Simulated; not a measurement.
Consider the hydrogenolysis of the In–O bond: `N#C[O][InH][F]` + H₂ → `[F][InH2]` + `N#CO`.

Computed with an electronic-structure code on PBE0-D4/def2-TZVP structures; ΔE is electronic, products minus reactants. CCSD(T)/CBS is the MP2 limit (def2-TZVPP, def2-QZVPP) plus CCSD(T) − MP2 in def2-TZVPP, frozen cores. This one scheme is used for every species. Functionals use def2-TZVPP. B3LYP here is the variant with VWN-RPA as its local correlation; programs differ in this. HSE06 is defined as in plane-wave codes. Elements past krypton have def2 core potentials. For In outer-core shells are correlated without core-valence functions, which leaves a few kJ/mol of doubt a bond. One conformer a species, not always the lowest.

Question: Is it downhill or uphill in electronic energy at CCSD(T)/CBS, and by how much? (Best estimate.)

Answer: Computed: Uphill: ΔE = +48.9 kJ/mol.

Question: What do these levels give: r2SCAN-D4, B97M-V, BHLYP-D4, PBE, revPBE, B3LYP, HSE06, RPA@PBE/def2-TZVPP, HF/def2-SVP, MP2/def2-TZVPP, SCS-MP2/def2-QZVPP, CCSD/CBS(def2)? (An estimate is asked.)

Answer: The calculation gave: r2SCAN-D4 48.6, B97M-V 38.4, BHLYP-D4 41.6, PBE 38.0, revPBE 39.1, B3LYP 37.9, HSE06 32.9, RPA@PBE/def2-TZVPP 40.8, HF/def2-SVP 27.7, MP2/def2-TZVPP 51.6, SCS-MP2/def2-QZVPP 52.1, CCSD/CBS(def2) 43.9 kJ/mol.

Largest T1 diagnostic among the species: 0.017.

From PBE to PBE0 (25 % exact exchange), in def2-TZVPP and without D4, ΔE moves by −5.3 kJ/mol. In def2-TZVPP, CCSD(T) changes the Hartree–Fock value by +9.0 kJ/mol (the triples alone add +5.0 kJ/mol) and MP2 changes it by +17.3 kJ/mol.

Wall-clock times of runs on species here (2 to 6 atoms): CCSD(T)/def2-SVP single point (4 runs), 0.1 to 8 s each; B97M-V/def2-TZVPP single point (4 runs), 0.15 to 11 s each; PBE0-D4/def2-TZVP relaxation (4 runs), 0.15 to 42 s each; PBE0-D4/def2-TZVP vibrational analysis (4 runs), 0.15 s to 2.2 min each. They ran on 2 threads of AMD EPYC 7R13 or Arm Neoverse V1 (where recorded). Some hosts were shared with other jobs. The program was a development build.
